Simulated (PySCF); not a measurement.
## From computed data to an observable: oscillator strength and radiative lifetime

Al(H)2(Me)(SH2) (CH7AlS), SMILES S.[CH3][AlH2] (of its parts, which are bonded in the computed structure), neutral, multiplicity 1.

The structure is a stationary point at B3LYP-D3(BJ)/def2-SVP.

TDDFT-CAM-B3LYP/def2-SVPD (PySCF) puts the first singlet state with f over 0.02 at 6.72 eV (vertical), with the transition dipole (-0.199, 0.434, 0.000) in atomic units.

Task: Find the oscillator strength, the wavelength and the radiative lifetime that this transition would have in vacuum if emission retraced absorption.

Result: 
|μ|² = 0.2280 au, so |μ| = 1.21 D. ΔE = 6.72/27.211 = 0.2470 hartree. f = (2/3) ΔE |μ|² = 0.038 (the program prints 0.038).
λ = 1239.84/6.72 = 184 nm; ν = 54200 cm⁻¹.
Einstein's coefficient A = 0.6670 ν² f s⁻¹ (ν in cm⁻¹) = 7.4e7 s⁻¹, so τ = 1/A = 14 ns. This state is S4; the lower singlets have f = 0.004, 0.003, 0.000. The figure is the radiative limit of this one transition; relaxation, internal conversion, crossing to triplets and a medium change what is measured.
